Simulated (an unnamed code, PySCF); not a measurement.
System: BaF (charge 0, doublet). SMILES: [F][Ba]
Geometry: optimised at B3LYP-D3(BJ)/def2-TZVP (unnamed code).

Wanted: atomisation energy, in kcal/mol. Terms: UHF or UKS for open shells; no spin-orbit coupling; atomisation electronic, to ground-state atoms; def2 sets with scalar-relativistic core potentials past Kr. Ab initio and DFT rows: single points at B3LYP-D3(BJ) geometries (unnamed code). The spin state of an ion or metal species was assumed, not searched.

| species | coefficient | E at BP86/def2-SVP (PySCF), Eh | E at PBE/def2-TZVPD (unnamed code), Eh |
|---|---|---|---|
| [F][Ba] | -1 | -125.34121 | -125.36850 |
| Ba atom | +1 | -25.49062 | -25.46690 |
| F atom | +1 | -99.63266 | -99.67049 |

 1 Eh = 627.5095 kcal/mol.

Question: Compute it at each level from the table.

Answer: 
- BP86/def2-SVP: the sum of coefficient times E is 0.21793 Eh, or 136.75 kcal/mol. Result: 136.8 kcal/mol.
- PBE/def2-TZVPD: the sum of coefficient times E is 0.23111 Eh, or 145.02 kcal/mol. Result: 145.0 kcal/mol.
